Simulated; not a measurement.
Reactions of CH₆BFSi (`B[SiH2]CF`).

Program: an electronic-structure code. Geometries: PBE0-D4/def2-TZVP. ΔE: electronic, gas phase. CCSD(T)/CBS is the MP2 limit (def2-TZVPP, def2-QZVPP) plus CCSD(T) − MP2 in def2-TZVPP, frozen cores. This one scheme is used for every species. DFT in def2-TZVPP. For Br outer-core shells are correlated without core-valence functions, which leaves a few kJ/mol of doubt a bond. Scalar relativity is left out up to krypton. One conformer a species, not always the lowest. Close contacts that the SMILES don't draw, and that count in the energies: O···B 1.66 Å in `BC(O)O`; B···O 1.72 Å in `BOC(B)O`.

| reaction | PBE-D4 (eV) | CCSD(T)/CBS(def2) (eV) |
| --- | --- | --- |
| `B[SiH2]CF` + `C[SiH2]BS` → `FC[SiH2]BS` + `B[SiH2]C` | 0.03 | 0.03 |
| `B[SiH2]CF` + H₂S → `FC[SiH2]S` + BH₃ | -0.71 | -0.81 |
| `B[SiH2]CF` + `BC(O)O` → `BOC(B)O` + `FC[SiH3]` | -1.38 | -1.50 |
| `B[SiH2]CF` + CH₃OH → `CO[SiH2]CF` + BH₃ | -0.94 | -1.16 |
| `B[SiH2]CF` + HBr → `FC[SiH2]Br` + BH₃ | -1.03 | -1.20 |
| `B[SiH2]CF` + NH₃ → `B[SiH2]CN` + H–F | -0.14 | -0.22 |

Largest T1 diagnostic: 0.014, for `BOC(B)O`.

Wall times of runs on species here (2 to 12 atoms): PBE-D4/def2-TZVPP single point (17 runs), 0.2 to 4 s each; PBE0-D4/def2-TZVP vibrational analysis (15 runs), 1.2 s to 3.7 min each. They ran on 2 to 4 threads of various AMD EPYC and Arm Neoverse processors (where recorded). Some hosts were shared, and the program was a development build.
